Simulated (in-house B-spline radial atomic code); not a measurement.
RPA and G0W0 for Th V (Th4+), [Xe] 4f14 5d10 6s2 6p6, as one setting changes: the highest l of the empty states. Start: PBE0. A dash marks a level of low quasi-particle weight. Computed with an all-electron radial atomic-structure program (B-spline basis): all electrons, scalar-relativistic (spin-free one-electron X2C), finite nucleus, each spin shell either full or empty, empty states to the listed l with an (l + 1/2)⁻⁴ tail; G0W0 by contour deformation at full frequency.

Without the two-electron picture change, the correlation of inner shells comes somewhat too large for so heavy an element.

Spin-orbit coupling, left out, splits p levels strongly here.

| highest l of the empty states | RPA summed (Eh) | RPA extrapolated (Eh) | G0W0 level (eV) |
| --- | --- | --- | --- |
| 5 | -6.6393 | -7.8269 | 6p -61.55 |
| 6 | -7.0771 | -7.8291 | 6p -61.54 |
| 7 | -7.3156 | -7.8029 | 6p -61.53 |
| 8 | ? | ? | ? |
| 9 | -7.5324 | -7.7506 | 6p -61.52 |
| 10 | ? | ? | ? |
| 11 | -7.6147 | -7.7231 | 6p -61.52 |

(1) What belongs in the row for 8?

(2) What belongs in the row for 10?

## Answers

(1) RPA summed (Eh): -7.4517; RPA extrapolated (Eh): -7.7745; G0W0 level (eV): 6p -61.53.

(2) RPA summed (Eh): -7.5825; RPA extrapolated (Eh): -7.7344; G0W0 level (eV): 6p -61.52.

Time and hardware: 7 timed runs behind this took 2.7 to 4.9 s of wall time each (median 3.6 s), on one thread (processor not recorded).
